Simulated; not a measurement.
Species: Ru4+. Configuration: [Kr] 4d4 (the NIST ground configuration).

All-electron calculation, scalar-relativistic Kohn-Sham, B86b exchange with PBE correlation, spin-unpolarised, spherical densities, point nucleus. Program: a radial shooting solver on a logarithmic mesh with Libxc functionals.

Energy parts (hartree):
part                        energy
total                  -4527.64950
kinetic                 4682.34266
electron-nucleus      -10845.44909
Hartree                 1767.79449
exchange-correlation    -132.33757

Orbitals (lengths in bohr, moments of r in powers of bohr):
\begin{tabular}{lrrrr}
orbital & occ. & eigenvalue (hartree) & <r^4> & <1/r> \\ \hline
1s & 2 & -808.2384 & 5.907e-06 & 45.88 \\
2s & 2 & -117.8787 & 0.001075 & 10.37 \\
2p & 6 & -105.7730 & 0.0007705 & 10.06 \\
3s & 2 & -22.34936 & 0.05301 & 3.596 \\
3p & 6 & -18.37107 & 0.05766 & 3.424 \\
3d & 10 & -11.97347 & 0.05929 & 3.196 \\
4s & 2 & -4.67189 & 1.919 & 1.365 \\
4p & 6 & -3.54407 & 2.856 & 1.231 \\
4d & 4 & -1.90747 & 8.059 & 0.9598 \\
4f & 0 & -0.67583 & 162.6 & 0.4250 \\
5s & 0 & -1.44545 & 55.09 & 0.5540 \\
5p & 0 & -1.16009 & 92.05 & 0.4860 \\
\end{tabular}

The highest occupied level is 4d at -51.905 eV. For comparison, the ionisation energy in NIST's Atomic Spectra Database is 59 eV (theoretical). In exact Kohn-Sham theory the highest level is minus the ionisation energy, but local and semilocal functionals leave it too shallow, through self-interaction and a potential that decays too fast; potentials with the right tail come closer. The density falls to 0.001 e/bohr^3 at r = 3.01 bohr. Summed over all electrons, <r^2> = 22.64 bohr^2, which gives a Langevin (diamagnetic) susceptibility term of -17.9 x 10^-6 cm^3/mol.

Beside tabulated values, note that spin-unpolarised runs miss the spin-polarisation part of the exchange energy of open shells.

Timing: the run behind this took 0.1 s (wall time) on one thread (processor not recorded).
